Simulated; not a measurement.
Reactions of CH$_{7}$NOSi, SMILES `C[SiH](N)O`.

Computed with an electronic-structure code on PBE0-D4/def2-TZVP structures; ΔE is electronic, products minus reactants. CCSD(T)/CBS is the MP2 limit (def2-TZVPP, def2-QZVPP) plus CCSD(T) − MP2 in def2-TZVPP, frozen cores. This one scheme is used for every species. DFT in def2-TZVPP. B3LYP here is the variant with VWN-RPA as its local correlation; programs differ in this. For Br outer-core shells are correlated without core-valence functions, which leaves a few kJ/mol of doubt a bond. Scalar relativity is left out up to krypton. Each species was taken in one conformer, which may not be the lowest.

```csv
reaction,CCSD(T)/CBS(def2) (kJ/mol)
`C[SiH](N)O` + `BF` → `C[SiH](N)BF` + H₂O,144
`C[SiH](N)O` + HBr → `C[SiH](O)Br` + NH₃,-47
`C[SiH](N)O` + silanol → `C[SiH](N)O[SiH3]` + H₂O,-25
`C[SiH](N)O` + CH₃OH → `CO[SiH](C)O` + NH₃,?
`C[SiH](N)O` + `OCOCO` → `C[SiH](O)O` + `NCOCO`,-42
`C[SiH](N)O` → CH₃OH + `N[SiH]`,370
`C[SiH](N)O` + `N#CN` → `C[SiH](N)NC#N` + H₂O,27
`C[SiH](N)O` → CH₄ + `N[Si]O`,?
`C[SiH](N)O` → NH₃ + `C[Si]O`,249
`C[SiH](N)O` + H₂S → `N[SiH](O)S` + CH₄,?
```

(1) Fill in the missing values. (Best estimate.)

Largest T1 diagnostic: 0.015, for `N[SiH]`.

Answers

(1) The program gave: `C[SiH](N)O` + CH₃OH → `CO[SiH](C)O` + NH₃: -50.4 kJ/mol; `C[SiH](N)O` → CH₄ + `N[Si]O`: +131.5 kJ/mol; `C[SiH](N)O` + H₂S → `N[SiH](O)S` + CH₄: -68.8 kJ/mol.

Wall-clock times of runs on species here (2 to 14 atoms): PBE0-D4/def2-TZVPP single point (22 runs), 0.2 to 13 s each on 2 to 4 threads, plus one NVIDIA H100 GPU for 2 of the runs; PBE0-D4/def2-TZVP vibrational analysis (16 runs), 0.8 s to 2.5 min each on 2 to 4 threads. They ran on various AMD EPYC, Arm Neoverse and Intel Xeon processors (where recorded). Some hosts and some GPUs were shared, so the times are rough. The program was a development build.
